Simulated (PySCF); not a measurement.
NMR parameters of (MeSi)4Se6 adamantane

(MeSi)4Se6 adamantane, C4H12Se6Si4.

Geometry:
```csv
atom,x (Å),y (Å),z (Å)
Si1,1.425,-1.585,0.381
C2,2.663,-2.943,0.708
Se3,0.797,-0.821,2.441
Si4,-0.691,0.821,1.886
C5,-1.282,1.533,3.507
Se6,0.285,2.562,0.776
Si7,0.939,1.560,-1.173
C8,1.750,2.909,-2.178
Se9,2.549,-0.034,-0.867
Se10,-0.810,0.817,-2.445
Si11,-1.697,-0.802,-1.096
C12,-3.150,-1.494,-2.043
Se13,-0.297,-2.574,-0.750
Se14,-2.566,0.030,0.846
H15,3.013,-3.370,-0.244
H16,2.199,-3.739,1.310
H17,3.527,-2.536,1.257
H18,-0.430,1.938,4.073
H19,-2.004,2.343,3.318
H20,-1.772,0.750,4.105
H21,1.024,3.710,-2.385
H22,2.111,2.499,-3.133
H23,2.602,3.331,-1.624
H24,-3.880,-0.696,-2.245
H25,-2.806,-1.916,-3.000
H26,-3.639,-2.287,-1.457
```

GIAO calculations in PySCF 2.14 on the PBE0-D3(BJ)/def2-SVP structure: isolated species, non-relativistic, equivalent atoms averaged; basis pcSseg-1.

Q: Give the isotropic shieldings (ppm) with PBE0.

A: 
```csv
atoms,environment,PBE0
Se3/Se6/Se9/Se10/Se13/Se14,selenium bonded to 2 Si,1878
Si1/Si4/Si7/Si11,"silicon bonded to C, 3 Se",300.6
C2/C5/C8/C12,"carbon bonded to Si, 3 H",170.6
H15/H16/H17/H18/H19/H20/H21/H22/H23/H24/H25/H26,hydrogen on a carbon bonded to Si,30.22
HOMO–LUMO gap (eV),–,5.61
```

Q: And the chemical shifts, against references computed in the same way?

A: 
```tsv
atoms	nucleus, reference	PBE0
Se3/Se6/Se9/Se10/Se13/Se14	⁷⁷Se, Me2Se	-108
Si1/Si4/Si7/Si11	²⁹Si, TMS	51.4
C2/C5/C8/C12	¹³C, TMS	13.8
H15/H16/H17/H18/H19/H20/H21/H22/H23/H24/H25/H26	¹H, TMS	1.04
```

Relativistic effects, spin–orbit coupling among them, are left out; they matter for Se and for the light atoms bonded to it.

Timing: the PBE0/pcSseg-1 NMR shielding run behind this (26 atoms in its input) took 5.3 min of wall time on 2 threads of AMD EPYC 7R43, with a peak memory of 5.8 GiB. The host was shared with other jobs.
